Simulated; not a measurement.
The structure below was handed to an optimiser as a first guess. C2H8GaN (intended: SMILES C[CH2][GaH][NH2]), force-field geometry of the drawing.

```xyz
12

C     -1.8264     0.5338     0.3016
C     -0.8088    -0.4166    -0.3159
Ga     0.9785     0.2236     0.1129
N      2.4903    -0.8108    -0.0202
H     -2.8449     0.1537     0.2661
H     -1.6987     1.5012    -0.2557
H     -1.4560     0.7337     1.3348
H     -0.9085    -1.4479     0.0767
H     -0.9993    -0.4288    -1.4098
H      1.1748     1.7623     0.6495
H      2.5101    -1.5098    -0.7811
H      3.3888    -0.2944     0.0410
```
Charge 0, spin multiplicity 1.

The numbers are results of PBE0/def2-TZVP, restricted as run, not measurements.

After 10 energy evaluations the energy has fallen by 31.14 kJ/mol and the intended bonds are there. The end point (C1): very flat minimum (lowest mode 10 cm⁻¹; its symmetry is not resolved).

Final geometry:
```xyz
12

C     -1.8869     0.5224     0.2965
C     -0.7488    -0.3323    -0.2511
Ga     1.0650     0.3654     0.0972
N      2.4911    -0.7149    -0.2398
H     -2.8670     0.0980     0.0574
H     -1.8644     1.5360    -0.1124
H     -1.8343     0.6190     1.3843
H     -0.7994    -1.3486     0.1537
H     -0.8473    -0.4468    -1.3367
H      1.4187     1.7932     0.6445
H      2.4253    -1.6551    -0.5913
H      3.4478    -0.4365    -0.1025
```

Another start of this set ends 1.37 kJ/mol lower at this level (same bonds; that end against this one: another conformation, C–C–Ga–N torsions 0° against 169°; Cs). Bonds are judged by distance (1.2 times the sum of covalent radii, 1.32 for bridging hydrogen, 1.5 where pieces are held stiffly; atoms across a flat four-ring of two O, N, S or halogen bridges, and doubly bridged s-block atoms, are not joined).
